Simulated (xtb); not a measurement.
xtb input (GFN2-xTB):

```bash
xtb mol.xyz --gfn 2 --ohess tight --chrg 0 --uhf 3
```
mol.xyz:
```
3

Hf    -0.92583272    -0.60389638    -0.78914781
O      0.49290119    -0.15575402     0.33506858
H      0.43342039     0.78464305     0.40245404
```

Output:

```
           -------------------------------------------------
          |                Calculation Setup                |
           -------------------------------------------------

           -------------------------------------------------
          |                 G F N 2 - x T B                 |
           -------------------------------------------------

        Reference                      10.1021/acs.jctc.8b01176
      * Hamiltonian:
        H0-scaling (s, p, d)           1.850000    2.230000    2.230000
        zeta-weighting                 0.500000
      * Dispersion:
        s8                             2.700000
        a1                             0.520000
        a2                             5.000000
        s9                             5.000000
      * Repulsion:
        kExp                           1.500000    1.000000
        rExp                           1.000000
      * Coulomb:
        alpha                          2.000000
        third order                    shell-resolved
        anisotropic                    true
        a3                             3.000000
        a5                             4.000000
        cn-shift                       1.200000
        cn-exp                         4.000000
        max-rad                        5.000000

          ...................................................
          :                      SETUP                      :
          :.................................................:
          :  # basis functions                  15          :
          :  # atomic orbitals                  14          :
          :  # shells                            6          :
          :  # electrons                        11          :
          :  max. iterations                   250          :
          :  Hamiltonian                  GFN2-xTB          :
          :  restarted?                      false          :
          :  GBSA solvation                  false          :
          :  PC potential                    false          :
          :  electronic temp.          300.0000000     K    :
          :  accuracy                    1.0000000          :
          :  -> integral cutoff          0.2500000E+02      :
          :  -> integral neglect         0.1000000E-07      :
          :  -> SCF convergence          0.1000000E-05 Eh   :
          :  -> wf. convergence          0.1000000E-03 e    :
          :  Broyden damping             0.4000000          :
          :  net charge                          0          :
          :  unpaired electrons                  3          :
          ...................................................

 iter      E             dE          RMSdq      gap      omega  full diag
   1     -2.5992563 -0.259926E+01  0.337E+01    0.21       0.0  T
   2     -5.2470016 -0.264775E+01  0.296E+01    0.02       1.0  T
   3     -5.5700345 -0.323033E+00  0.214E+01    0.03       1.0  T
   4     -5.8113144 -0.241280E+00  0.107E+01    0.11       1.0  T
   5     -5.8887604 -0.774460E-01  0.506E+00    0.15       1.0  T
   6     -5.8960432 -0.728275E-02  0.308E+00    0.19       1.0  T
[...]
 q only:       -0.011       0.665       0.071
   full:       -0.841       0.550      -0.569       2.936
molecular quadrupole (traceless):
                xx          xy          yy          xz          yz          zz
 q only:       -0.491       0.781       0.777      -0.004       0.691      -0.286
  q+dip:        0.832       2.772      -0.730       3.042       2.299      -0.102
   full:        1.099       2.980      -0.840       3.895       2.542      -0.260

           -------------------------------------------------
          |                Geometry Summary                 |
           -------------------------------------------------

      molecular mass/u    :      195.4923244
   center of mass at/Å    :       -0.7893822      -0.5538780      -0.6801901
  moments of inertia/u·Å² :        0.8366459E+00   0.5264268E+02   0.5347933E+02
rotational constants/cm⁻¹ :        0.2014906E+02   0.3202275E+00   0.3152177E+00

 * 2 selected distances

     #   Z          #   Z                                           value/Å
     1  72 Hf       2   8 O                                       1.8259546 (max)
     2   8 O        3   1 H                                       0.9736551 (min)

 * 2 distinct bonds (by element types)

   Z      Z             #   av. dist./Å        max./Å        min./Å
   1 H    8 O           1     0.9736551     0.9736551     0.9736551
   8 O   72 Hf          1     1.8259546     1.8259546     1.8259546

           -------------------------------------------------
          |               Frequency Printout                |
           -------------------------------------------------
 projected vibrational frequencies (cm⁻¹)
eigval :       -0.00    -0.00    -0.00     0.00     0.00     0.00
eigval :      582.54   753.00  3384.76
 reduced masses (amu)
   1:  2.09   2: 30.11   3:163.60   4:158.95   5:174.41   6: 23.52   7: 26.99   8:  4.95
   9:  1.87
 IR intensities (km·mol⁻¹)
   1:186.93   2: 19.99   3:  3.87   4:  2.52   5:  0.35   6:  6.35   7:  4.75   8:131.62
   9: 15.20
 Raman intensities (Ä⁴*amu⁻¹)
   1:  0.00   2:  0.00   3:  0.00   4:  0.00   5:  0.00   6:  0.00   7:  0.00   8:  0.00
   9:  0.00
 output can be read by thermo (or use thermo option).
 writing <g98.out> molden fake output.
 recommended (thermochemical) frequency scaling factor: 1.0
           -------------------------------------------------
          |             Thermodynamic Functions             |
           -------------------------------------------------

cs  symmetry found (for desy threshold:  0.10E+00) used in thermo

          ...................................................
          :                      SETUP                      :
          :.................................................:
          :  # frequencies                           3      :
          :  # imaginary freq.                       0      :
          :  linear?                             false      :
          :  only rotor calc.                    false      :
          :  symmetry                               cs      :
          :  rotational number                       1      :
          :  scaling factor                  1.0000000      :
          :  rotor cutoff                   50.0000000 cm⁻¹ :
          :  imag. cutoff                  -20.0000000 cm⁻¹ :
          :.................................................:

    mode    ω/cm⁻¹     T·S(HO)/kcal·mol⁻¹    T·S(FR)/kcal·mol⁻¹   T·S(vib)
   ------------------------------------------------------------------------
   ------------------------------------------------------------------------

   temp. (K)  partition function   enthalpy   heat capacity  entropy
                                   cal/mol     cal/K/mol   cal/K/mol   J/K/mol
 298.15  VIB   1.09                  164.991      1.800      0.730
Note: The following floating-point exceptions are signalling: IEEE_UNDERFLOW_FLAG IEEE_DENORMAL
normal termination of xtb
         ROT  0.371E+04              888.752      2.981     19.312
         INT  0.405E+04             1053.743      4.781     20.042
         TR   0.264E+28             1481.254      4.968     41.697
         TOT                        2534.9972     9.7495    61.7395   258.3181

       T/K    H(0)-H(T)+PV         H(T)/Eh          T*S/Eh         G(T)/Eh
   ------------------------------------------------------------------------
    298.15    0.403978E-02    0.147934E-01    0.293344E-01   -0.145410E-01
   ------------------------------------------------------------------------

         :::::::::::::::::::::::::::::::::::::::::::::::::::::
         ::                  THERMODYNAMIC                  ::
         :::::::::::::::::::::::::::::::::::::::::::::::::::::
         :: total free energy          -5.899777425075 Eh   ::
         ::.................................................::
         :: total energy               -5.885236394467 Eh   ::
         :: zero point energy           0.010753630601 Eh   ::
         :: G(RRHO) w/o ZPVE           -0.025294661209 Eh   ::
         :: G(RRHO) contrib.           -0.014541030608 Eh   ::
         :::::::::::::::::::::::::::::::::::::::::::::::::::::

optimized geometry written to: xtbopt.xyz

           -------------------------------------------------
          | TOTAL ENERGY               -5.885236394467 Eh   |
          | TOTAL ENTHALPY             -5.870442988698 Eh   |
          | TOTAL FREE ENERGY          -5.899777425075 Eh   |
          | GRADIENT NORM               0.000275079563 Eh/α |
          | HOMO-LUMO GAP               0.191302420949 eV   |
           -------------------------------------------------

------------------------------------------------------------------------
------------------------------------------------------------------------
 total:
 SCF:
 ANC optimizer:
 analytical hessian:
```
